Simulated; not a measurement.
Pu LXIII, 32 electrons, occupied as [Ar] 3d10 4s2 4p2. All-electron calculation, Dirac Kohn-Sham, exchange-only PBE, spin-unpolarised, spherical densities, finite nucleus; open shells fill j = l - 1/2 first; Fermi nuclear charge, rms radius 5.8948 fm. Program: a radial shooting solver on a logarithmic mesh with Libxc functionals.

Spin-orbit splittings of the eigenvalues, e(l+1/2) - e(l-1/2), with zeta = 2 splitting/(2l+1) and mean radii in bohr:

shell  occ.  splitting (eV)  zeta (eV)  <r> j=l-1/2  <r> j=l+1/2
2p        6            4278       2852      0.04404      0.05449
3p        6            1032      688.3       0.1312       0.1487
3d       10           210.7      84.29       0.1277       0.1329
4p        2           360.0      240.0       0.2721       0.2968

Timing: the calculation behind this took 0.11 s (wall time) on one thread (processor not recorded).
